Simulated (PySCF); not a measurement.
# One molecule, many functionals

Compound: C₂H₄BNO₂.
Numbering: `[CH3:1][O:2][B:3]([OH:4])[C:5]#[N:6]` (hydrogens: H7, H8, H9 on C1; H10 on O4)

Geometry (PBE0-D3(BJ)/def2-SVP, Å), atoms numbered from 1 in this order:
```xyz
10
C2H4BNO2 angstrom
C      1.6563   -0.3961    0.0180
O      0.6277    0.5684    0.0239
B     -0.6711    0.2434    0.0304
O     -1.1002   -1.0411    0.0337
C     -1.7080    1.4147    0.0360
N     -2.5207    2.2404    0.0402
H      2.3547   -0.1709    0.8371
H      2.2047   -0.3327   -0.9339
H      1.2649   -1.4163    0.1419
H     -2.0574   -1.1334    0.0448
```

Linear-response calculations in the def2-SVPD basis (PySCF; singlets by full response, triplets Tamm–Dancoff, core orbitals frozen in the response; HF means time-dependent Hartree–Fock). 'Strongest' is the level of largest summed f among the singlets computed (10 roots, of which the last may lack a degenerate partner); it can jump between rows when another state enters that window. S1 is the lowest singlet of each run and needn't be the same state throughout; f(S1) is that of one state. The structure is a single PBE0-D3(BJ)/def2-SVP conformer in the gas phase; no vibrational or solvent corrections.

```
functional                               kind  S1 (eV)  f(S1)  strongest (eV)  T1 (eV)  HOMO (eV)  gap (eV)  ionisation energy, ΔSCF (eV)
       LDA                                LDA     6.16  0.001            6.24     5.39      -7.99      5.62                         11.52
       PBE                                GGA     6.30  0.001            6.34     5.39      -7.84      5.74                         11.31
     B3LYP  global hybrid, 20% exact exchange     6.60  0.000            7.05     5.60      -9.11      7.76                         11.47
      PBE0  global hybrid, 25% exact exchange     6.68  0.000            7.20     5.56      -9.36      8.24                         11.51
 BHandHLYP  global hybrid, 50% exact exchange     6.58  0.000            8.34     5.48     -10.81     10.78                         11.75
 CAM-B3LYP             range-separated hybrid     6.71  0.000            7.90     5.65     -10.81     10.85                         11.78
   wB97X-D             range-separated hybrid     6.76  0.000            7.91     5.76     -11.29     12.04                         11.73
   LC-wPBE             range-separated hybrid     6.89  0.000            8.36     5.67     -12.18     13.45                         12.00
        HF                       Hartree–Fock     6.14  0.000           10.00     4.86     -13.00     14.51                   not settled
```

S1 runs from 6.14 eV (HF) to 6.89 eV (LC-wPBE), a spread of 0.75 eV, while the orbital gap spreads over 8.9 eV. −ε(HOMO) comes closest to its own ΔSCF ionisation energy with LC-wPBE (+0.18 eV) and misses most with LDA (-3.53 eV). 'Not settled' means that the ion's SCF failed to converge or may have ended in another state than the lowest.

Time and hardware: 9 timed runs behind this (inputs of 10 atoms) took 21 to 99 s of wall time each (median 67 s), on one thread of Arm Neoverse V1 or Arm Neoverse V2. Of these: TDDFT HF/def2-SVPD, 21 s; TDDFT LDA/def2-SVPD, 56 s; TDDFT wB97X-D/def2-SVPD, 66 s; TDDFT CAM-B3LYP/def2-SVPD, 71 s; TDDFT B3LYP/def2-SVPD, 77 s; TDDFT PBE/def2-SVPD, 99 s. The times give a sense of scale, and aren't a controlled comparison. The hosts were shared, so the times are rough.
